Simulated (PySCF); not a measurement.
**Adding and removing an electron: TeAt**

UHF-CCSD; PySCF, scalar-relativistic core potentials, basis sets Te cc-pVDZ-PP with ECP28, At cc-pVDZ-PP with ECP60. Neutral (UHF): doublet (π ↑), Re = 2.814 Å, ωe = 176 cm⁻¹, De = 1.34 eV.

TeAt⁺ (UHF): triplet (π ↑↑), Re = 2.717 Å, ωe = 198 cm⁻¹. The energies at the minima are -528.58934 hartree for TeAt and -528.30289 for TeAt⁺.

**Question.** Work out the adiabatic ionisation energy, without and with harmonic zero-point energies (1 hartree = 27.2114 eV, 1 eV = 8065.5 cm⁻¹), and the change of the bond length.

**Answer.** At UHF-CCSD: 0.28645 hartree = 7.795 eV between the minima; the zero-point term (198.0 − 176.0)/2 cm⁻¹ = +0.001 eV makes it 7.796 eV. Re changes by -9.7 pm against the neutral. The electron leaves a π orbital, and the shorter bond of the ion fits an antibonding orbital, or a change in how ionic the bond is.

Correlated steps freeze 8 core orbitals. Correlated levels converge slowly with the basis: in double zeta they bind strong bonds too weakly, by up to about 1 eV, and carry superposition errors of some tenths. These are scalar-relativistic numbers at best; spin–orbit coupling would shift them, the dissociation energy most. States were picked by a PBE0 search and need not be the measured ground states.
